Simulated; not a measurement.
Polarisability of the neptunium ion Np+, [Rn] 5f4 6d1 7s1, at imaginary frequency. Method: scalar-relativistic Kohn-Sham, LB94 model potential, spin-polarised, spherical densities, finite nucleus; open shells are filled with parallel spins first (spin-orbit coupling, left out, can overturn this in heavy ions); Fermi nuclear charge, rms radius 5.7436 fm; computed with a radial shooting solver on a logarithmic mesh with Libxc functionals. Response by self-consistent Sternheimer equations with the Hartree and adiabatic LDA kernel, the relativistic mass of each level held fixed and spin-orbit coupling left out.

| w (hartree) | alpha1(iw) (bohr^3) |
|---|---|
| 0.00266 | 54.44 |
| 0.0143 | 54.17 |
| 0.0360 | 52.70 |
| 0.0697 | 48.59 |
| 0.118 | 41.08 |
| 0.186 | 31.63 |
| 0.280 | 22.85 |
| 0.413 | 16.12 |
| 0.605 | 11.27 |
| 0.892 | 7.667 |
| 1.35 | 4.881 |
| 2.12 | 2.785 |
| 3.59 | 1.357 |
| 6.94 | 0.5050 |
| 17.5 | 0.1132 |

Static values: alpha1 = 54.45 bohr^3 (8.069 angstrom^3; uncoupled 87.81).

The calculation behind this needed 1.9 s of wall time on one thread (processor not recorded).
